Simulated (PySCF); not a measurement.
Compound: C6H12O.
Numbering: `[CH3:1][O:2]/[CH:3]=[CH:4]\[CH:5]([CH3:6])[CH3:7]` (hydrogens: H8, H9, H10 on C1; H11 on C3; H12 on C4; H13 on C5; H14, H15, H16 on C6; H17, H18, H19 on C7)

All values: wB97X-D/def2-SVPD (PySCF, non-relativistic), on one gas-phase PBE0-D3(BJ)/def2-SVP geometry that isn't relaxed in the solvent. The solvent is an IEF-PCM continuum (Bondi radii, 1.10 Å for H, scaled by 1.2). Only the electrostatic response of the medium enters.

Gas phase at wB97X-D/def2-SVPD: HOMO -8.09 eV, LUMO 2.34 eV, dipole 1.47 D.

**Question.** What does the continuum do to the energy, the frontier levels and the dipole at wB97X-D/def2-SVPD in cyclohexane and acetonitrile?

**Answer.** 
```
     solvent      ε  E(solvent) − E(gas) (kcal/mol)  polarisation term (kcal/mol)  distortion of the solute (kcal/mol)  HOMO (eV)  LUMO (eV)  dipole (D)
 cyclohexane  2.017                           -1.19                         -1.25                                 0.06      -8.10       2.41        1.60
acetonitrile  35.69                           -3.16                         -3.65                                 0.49      -8.17       2.42        1.79
```

The polarisation term is half the interaction of the solute with the surface charges that it induces; the rest is the cost of distorting the solute's density. The sum is the electrostatic part of solvation alone. The atom shares or the degeneracy of the LUMO differ from the gas phase in acetonitrile, so that column needn't follow one orbital. From cyclohexane to acetonitrile the lowering changes by a factor 2.65, Onsager's factor (ε − 1)/(2ε + 1) by 2.37 and ε itself by 17.7.

**Question.** Which radius a makes the point-dipole formula ΔE = −[(ε − 1)/(2ε + 1)]·μ²/a³ give the value in acetonitrile, with the gas-phase dipole?

**Answer.** μ = 0.578 au and |ΔE| = 0.00503 Eh give a = 1.68 Å; the farthest nucleus lies 3.87 Å from the centroid of the nuclei, so such a sphere wouldn't even hold the nuclei. The formula assumes a rigid point dipole at the centre of a sphere.

**Question.** How does the static polarisability (wB97X-D/def2-SVPD, frozen core, with the continuum's full static response) change?

**Answer.** 
```
      medium  isotropic (au)  principal values (au)  ⟨r²⟩ of the electrons (bohr²)
         gas            82.9      71.1, 71.5, 106.2                         1117.0
 cyclohexane            92.4      79.3, 80.4, 117.4                         1116.4
acetonitrile           110.2      96.2, 99.3, 134.9                         1115.2
```

The isotropic value in acetonitrile is 1.33 times the gas-phase one; no cavity-field correction is applied. ⟨r²⟩ is taken about the centre of nuclear charge.

Conformer computed: `[CH3:1][O:2]/[CH:3]=[CH:4]\[CH:5]([CH3:6])[CH3:7]`: C1–O2–C3–C4 170°, C3–C4–C5–C6 116°.

wB97X-D is run here without its empirical dispersion term; that term would change no orbital, density or response property at a fixed geometry.

Cost: 3 timed runs behind this (TDDFT wB97X-D/def2-SVPD; inputs of 19 atoms) took 93 s to 4.2 min of wall time each, on one thread (processor not recorded).
